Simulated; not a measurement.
Reactions of BH7Si3 (`[SiH3][SiH]1B[SiH2]1`).

Calculated with an electronic-structure code (gas phase, PBE0-D4/def2-TZVP geometries, no zero-point term in ΔE). CCSD(T)/CBS adds triple-zeta CCSD(T) − MP2 to the extrapolated MP2 energy (def2 sets, frozen cores). This one scheme is used for every species, atoms too. DFT in def2-TZVPP. No spin–orbit coupling; open shells (•) take unrestricted orbitals. Spin–orbit coupling would lower the free atoms: a little for B, Si. Bonds to Ga are less sure, by a few kJ/mol each and by 10 to 20 or more in all where they break to atoms, as the def2 sets lack core-valence functions. Scalar relativity is left out up to krypton. One conformer a species, not always the lowest.

```csv
reaction,CCSD(T)/CBS(def2) (kcal/mol)
`[SiH3][SiH]1B[SiH2]1` → B• + 7 H• + 3 Si•,766.0
`[SiH3][SiH]1B[SiH2]1` + `C[O][Ga]([OH])[Cl]` → `[OH][Ga]([Cl])[O][SiH3]` + `C[SiH]1B[SiH2]1`,-43.6
`[SiH3][SiH]1B[SiH2]1` + CH₄ → `C[SiH]1B[SiH2]1` + SiH₄,5.9
`[SiH3][SiH]1B[SiH2]1` + `C[SiH3]` → `C[SiH2][SiH]1B[SiH2]1` + SiH₄,0.0
`[SiH3][SiH]1B[SiH2]1` + `O[C]1=[CH][GaH]1` → `O[Si@H]1B[Si@@H]1[SiH3]` + `[CH]1=[CH][GaH]1`,?
```

(1) Fill in the missing values. (Estimate.)

Largest T1 diagnostic: 0.016, for `[SiH3][SiH]1B[SiH2]1`.

Results:

(1) The program gave: `[SiH3][SiH]1B[SiH2]1` + `O[C]1=[CH][GaH]1` → `O[Si@H]1B[Si@@H]1[SiH3]` + `[CH]1=[CH][GaH]1`: -31.4 kcal/mol.

Wall-clock times of runs on species here (5 to 14 atoms): PBE0-D4/def2-TZVPP single point (11 runs), 0.25 to 6.5 s each; PBE0-D4/def2-TZVP vibrational analysis (8 runs), 1.7 s to 3.6 min each. They ran on 2 to 4 threads of various AMD EPYC, Arm Neoverse and Intel Xeon processors (where recorded). Some hosts were shared with other jobs. The program was a development build.
